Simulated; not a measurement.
Two structures of CH₁₅NO₃Si₄, singlet, reached by relaxing down either side of one saddle point (PBE0-D4/def2-TZVP). Energies are electronic, without zero-point energy. Basis: def2-TZVPP and def2-QZVPP; cores frozen in the correlated methods. Extrapolation: Hartree–Fock as exp(−7.88 √X), correlation as X^−2.97. First:

```xyz
24
angstrom
Si -0.1897 -0.2906 0.5195
O 1.3651 -0.5750 0.0892
Si 2.2381 -1.8829 -0.3810
O -0.9666 0.4674 -0.6841
Si -1.3448 1.8949 -1.3920
O -0.8975 -1.7517 0.6979
Si -2.1390 -2.6120 0.0618
C -0.2494 0.6544 2.0981
H 2.0638 1.5904 -0.2936
N 1.5935 2.4875 -0.3346
H 2.5143 -2.7699 0.7779
H 1.5194 -2.6550 -1.4271
H 3.5221 -1.3816 -0.9323
H -0.3814 2.2327 -2.4685
H -2.6800 1.7031 -2.0198
H -1.4439 2.9964 -0.4044
H -3.4154 -1.8623 0.1929
H -2.2363 -3.8861 0.8155
H -1.8928 -2.9062 -1.3734
H 0.1959 1.6417 1.9629
H -1.2835 0.7878 2.4242
H 0.2913 0.1287 2.8880
H 1.8382 2.9198 -1.2166
H 1.9786 3.0689 0.3995
```

Second:

```
atom    x (Å)    y (Å)    z (Å)
 Si1  -0.1888   0.7905   1.1205
  O2   1.3480  -0.1076  -1.7497
 Si3   1.8565  -1.6329  -2.0496
  O4  -1.0349   1.3819  -0.1262
 Si5  -1.4028   1.4604  -1.7248
  O6  -0.3126  -0.8251   1.2481
 Si7  -1.0735  -2.1949   0.7766
  C8  -0.8120   1.5800   2.6711
  H9   1.5545   0.2936  -0.8760
 N10   1.4945   1.0677   0.7797
 H11   1.7173  -2.5055  -0.8466
 H12   1.0220  -2.1795  -3.1479
 H13   3.2874  -1.6769  -2.4656
 H14  -0.3540   2.2014  -2.4637
 H15  -1.6016   0.1068  -2.2935
 H16  -2.6810   2.2140  -1.8227
 H17  -2.4209  -2.2562   1.4028
 H18  -0.2683  -3.3537   1.2314
 H19  -1.2250  -2.2302  -0.6995
 H20  -0.6972   2.6659   2.6315
 H21  -1.8731   1.3602   2.8124
 H22  -0.2701   1.2104   3.5448
 H23   1.7836   2.0288   0.6571
 H24   2.1523   0.6009   1.3895
```

Q: Which bonds change from the first to the second?

A: CH₁₂O₃Si₄ ([CH3][Si]([O][SiH3])([O][SiH3])[O][SiH3]) + NH₃ → CH₁₁NO₂Si₃ ([CH3][Si]([NH2])([O][SiH3])[O][SiH3]) + SiH₄O ([OH][SiH3]); bonds formed: Si1–N10, O2–H9; bonds broken: Si1–O2, H9–N10.

Q: Give the saddle point's structure and its height above each. (To be estimated.)

A: By the calculation: 38.21 kcal/mol above the first and 24.51 kcal/mol above the second (CCSD(T) at an estimated basis limit (MP2 extrapolated from triple and quadruple zeta, plus CCSD(T) − MP2 in triple zeta)).
```tsv
atom	x (Å)	y (Å)	z (Å)
Si1	-0.1904	0.6354	0.8493
O2	0.8238	-0.1212	-1.0249
Si3	1.3554	-1.4020	-1.8520
O4	-1.0786	1.3995	-0.2652
Si5	-1.1397	1.3116	-1.9236
O6	-0.3586	-0.9253	1.2509
Si7	-0.9994	-2.3646	0.7898
C8	-0.6873	1.5093	2.4220
H9	1.8001	0.7493	-0.1357
N10	1.6231	1.1548	0.8310
H11	1.5181	-2.6082	-0.9765
H12	0.4453	-1.7936	-2.9680
H13	2.7036	-1.1348	-2.4457
H14	0.0331	1.9381	-2.5789
H15	-1.4417	-0.0388	-2.4485
H16	-2.3155	2.1716	-2.2454
H17	-2.2872	-2.5484	1.5093
H18	-0.0632	-3.4451	1.1801
H19	-1.2554	-2.3969	-0.6709
H20	-0.5576	2.5928	2.3483
H21	-1.7456	1.3256	2.6232
H22	-0.1249	1.1495	3.2883
H23	1.7675	2.1562	0.9019
H24	2.1755	0.6854	1.5410
```

T1 diagnostic: at most 0.013.

Labels in which every atom is bracketed show which atoms are joined, not bond orders.

For scale, one of the runs: CCSD(T)/def2-TZVPP, 533 basis functions, launched by `dft run in.yaml --threads 4 --pin off --events-out ev --progress --plain --max-ram 66560MiB --backend cuda --devices 0, --max-vram 37GiB`. Time: 3 min of wall clock on 4 CPU threads of an AMD EPYC 7R13 and a share of one NVIDIA H100; the host was shared. Peak host memory: 2.8 GiB.
